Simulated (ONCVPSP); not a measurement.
**Varying the ONCV potential for Po**

Base potential:

polonium, optimised norm-conserving Vanderbilt (ONCV), made with ONCVPSP 4.0.1 (PW91, fully relativistic). Core [Kr] 4d10 4f14, reference 5s2 5p6 5d10 6s2 6p4. Waves: 5s+6s: rc 1.45 bohr, ncon 4, nbas 8, qcut 10.5 1/bohr, 2 projectors; 5p+6p: rc 1.65 bohr, ncon 4, nbas 8, qcut 7.2 1/bohr, 2 projectors; 5d: rc 1.20 bohr, ncon 3, nbas 7, qcut 8.3 1/bohr, 3 projectors, debl 3.9 Ha. Local part: polynomial inside 0.95 bohr (lpopt 5, dvloc0 0 Ha). Core correction: none.

Open shells are filled in proportion to 2j + 1.

Cutoffs, loose and tight: the cutoffs (Ha) at which the residual kinetic energy of the hardest occupied pseudo-wave falls to 1 and 0.1 mHa per electron. They do not see the model core or the augmentation charge, which bear on the density cutoff. Test errors are all-electron minus pseudo excitation energies from the reference, over the configurations 5s2 5p6 5d10 6s2 6p3; 5s2 5p6 5d10 6s2 6p2; 5s2 5p6 5d10 6s2 6p1; 5s2 5p6 5d10 6s0 6p6. A dash means not determined; rows that change the core or the reference have their own tests.

```
      change    outcome  cutoff, loose  cutoff, tight  bound ghosts  GHOST(+) flags above zero  largest test error (meV)
        base  generated          36 Ha          43 Ha          none                          s                      -1.2
 d: qcut 5.3  generated              –              –          none              s, d5/2, d3/2                      -1.8
   d: qcut 6  generated         115 Ha         173 Ha          none                          s                      -1.5
   d: qcut 8  generated          36 Ha          43 Ha          none                          s                      -1.2
 d: qcut 8.9  generated          36 Ha          43 Ha          none                          s                      -1.2
 d: qcut 9.8  generated          36 Ha          43 Ha          none                          s                      -1.2
d: qcut 10.3  generated          36 Ha          43 Ha          none                          s                      -1.2
d: qcut 11.3  generated          36 Ha          50 Ha          none                          s                      -1.2
d: qcut 12.7  generated          46 Ha          59 Ha          none                          s                      -1.3
```

(1) What comes out with this change to the base: d: qcut 6.8?

## Answers

(1) outcome: generated; cutoff, loose: 43 Ha; cutoff, tight: 121 Ha; bound ghosts: none; GHOST(+) flags above zero: s; largest test error (meV): -1.3.

Reading the sweep of the qcut of the d channel (base included, trends over the rows without a ghost): The loose cutoff is not monotonic: lowest 36 Ha at 8 1/bohr, highest 115 Ha at 6 1/bohr. The median size of the test errors (rows with all tests solved) stays near 0.6 meV.

Cost: 9 timed runs behind this needed 8.3 to 8.8 s of wall time each (median 8.6 s), on one thread (processor not recorded).
